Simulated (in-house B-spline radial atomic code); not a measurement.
Inner levels of curium as electrons are removed. A shift is the extra binding of the orbital against the neutral atom ([Rn] 5f5/2(6) 5f7/2(1) 6d3/2(1) 7s2). The density at the nucleus is averaged over the nuclear charge. Computed with a B-spline radial code for spherical atoms: Dirac-Hartree-Fock, jj configuration that fills j = l - 1/2 first, finite nuclei.

A number in brackets counts the electrons of a j subshell.

| ion | configuration | shift of 3d3/2 (eV) | shift of 1s1/2 (eV) | shift of 2p1/2 (eV) | radius of 3d3/2 (bohr) | radius of 1s1/2 (bohr) | radius of 2p1/2 (bohr) | Σ<r²> (bohr²) | change of density at nucleus (bohr⁻³) |
| --- | --- | --- | --- | --- | --- | --- | --- | --- | --- |
| Cm38+ | [Kr] 4d10 4f5/2(6) 4f7/2(6) | 1307.13 | 1357.26 | 1340.14 | 0.12742 | 0.012806 | 0.042588 | 3.7556 | -19199.5 |
| Cm39+ | [Kr] 4d10 4f5/2(6) 4f7/2(5) | 1390.53 | 1437.95 | 1422.05 | 0.12738 | 0.012807 | 0.04259 | 3.6007 | -18483.7 |
| Cm40+ | [Kr] 4d10 4f5/2(6) 4f7/2(4) | 1475.35 | 1520.06 | 1505.41 | 0.12733 | 0.012807 | 0.042591 | 3.4512 | -17741 |
| Cm41+ | [Kr] 4d10 4f5/2(6) 4f7/2(3) | 1561.59 | 1603.58 | 1590.23 | 0.12729 | 0.012807 | 0.042593 | 3.3067 | -16971.7 |
| Cm42+ | [Kr] 4d10 4f5/2(6) 4f7/2(2) | 1649.23 | 1688.52 | 1676.5 | 0.12724 | 0.012807 | 0.042595 | 3.167 | -16175.6 |
| Cm43+ | [Kr] 4d10 4f5/2(6) 4f7/2(1) | 1738.27 | 1774.86 | 1764.21 | 0.12718 | 0.012807 | 0.042597 | 3.0319 | -15352.6 |
| Cm44+ | [Kr] 4d10 4f5/2(6) | 1828.7 | 1862.61 | 1853.36 | 0.12712 | 0.012807 | 0.042599 | 2.9011 | -14502.9 |
| Cm45+ | [Kr] 4d10 4f5/2(5) | 1918.77 | 1953.1 | 1945.29 | 0.12699 | 0.012807 | 0.0426 | 2.7766 | -13584.8 |
| Cm46+ | [Kr] 4d10 4f5/2(4) | 2010.14 | 2045.02 | 2038.68 | 0.12685 | 0.012807 | 0.042602 | 2.656 | -12639.1 |
| Cm47+ | [Kr] 4d10 4f5/2(3) | 2102.78 | 2138.36 | 2133.53 | 0.1267 | 0.012807 | 0.042603 | 2.5391 | -11665.7 |
| Cm48+ | [Kr] 4d10 4f5/2(2) | 2196.69 | 2233.12 | 2229.84 | 0.12655 | 0.012807 | 0.042605 | 2.4258 | -10664.5 |
| Cm49+ | [Kr] 4d10 4f5/2(1) | 2291.86 | 2329.31 | 2327.61 | 0.1264 | 0.012807 | 0.042607 | 2.3158 | -9635.68 |
| Cm50+ | [Kr] 4d10 | 2388.29 | 2426.92 | 2426.83 | 0.12624 | 0.012807 | 0.042608 | 2.2091 | -8579.02 |
| Cm51+ | [Kr] 4d3/2(4) 4d5/2(5) | 2483.49 | 2531.06 | 2530.91 | 0.1261 | 0.012807 | 0.042605 | 2.088 | -7236.76 |
| Cm52+ | [Kr] 4d3/2(4) 4d5/2(4) | 2579.62 | 2636.38 | 2636.17 | 0.12595 | 0.012807 | 0.042601 | 1.9693 | -5870.23 |
| Cm53+ | [Kr] 4d3/2(4) 4d5/2(3) | 2676.68 | 2742.9 | 2742.59 | 0.1258 | 0.012807 | 0.042598 | 1.853 | -4479.24 |
| Cm54+ | [Kr] 4d3/2(4) 4d5/2(2) | 2774.66 | 2850.61 | 2850.18 | 0.12564 | 0.012807 | 0.042594 | 1.739 | -3064.15 |
| Cm55+ | [Kr] 4d3/2(4) 4d5/2(1) | 2873.56 | 2959.51 | 2958.94 | 0.12549 | 0.012807 | 0.04259 | 1.6272 | -1624.76 |
| Cm56+ | [Kr] 4d3/2(4) | 2973.38 | 3069.61 | 3068.86 | 0.12533 | 0.012807 | 0.042585 | 1.5177 | -161.05 |

Run times: 20 timed runs behind this needed 0.36 to 1.8 s of wall time each (median 0.64 s), on one thread (processor not recorded).
